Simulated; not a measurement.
Problem. Rn3+, configuration [Hg] 6p3 (the NIST ground configuration). Method: scalar-relativistic Kohn-Sham, r2SCAN, spin-unpolarised, spherical densities, finite nucleus; meta-GGA in the generalised Kohn-Sham scheme; Fermi nuclear charge, rms radius 5.6915 fm; computed with a radial shooting solver on a logarithmic mesh with Libxc functionals. Some entries of the table are withheld. Estimate them.

| orbital | occ. | eigenvalue (Ry) | <r> (bohr) |
|---|---|---|---|
| 1s | 2 | (1) | 0.01504 |
| 2s | 2 | -1325.369 | (2) |
| 2p | 6 | -1124.364 | (3) |
| 3s | 2 | -327.7741 | 0.1630 |
| 3p | 6 | -270.7083 | 0.1659 |
| 3d | 10 | -215.8252 | (4) |
| 4s | 2 | -80.48609 | 0.3565 |
| 4p | 6 | -61.72666 | 0.3812 |
| 4d | 10 | -40.98443 | 0.3985 |
| 4f | 14 | -18.41869 | 0.4072 |
| 5s | 2 | -17.38422 | 0.7710 |
| 5p | 6 | -11.91378 | 0.8710 |
| 5d | 10 | -5.77282 | 1.069 |
| 6s | 2 | -3.78817 | 1.785 |
| 6p | 3 | -2.55537 | 2.154 |

Solution. 
(1) 1s eigenvalue (Ry): -7254.384
(2) 2s <r> (bohr): 0.06324
(3) 2p <r> (bohr): 0.05800
(4) 3d <r> (bohr): 0.1506

Time and hardware: the run behind this needed 0.18 s (wall time) on one thread (processor not recorded).
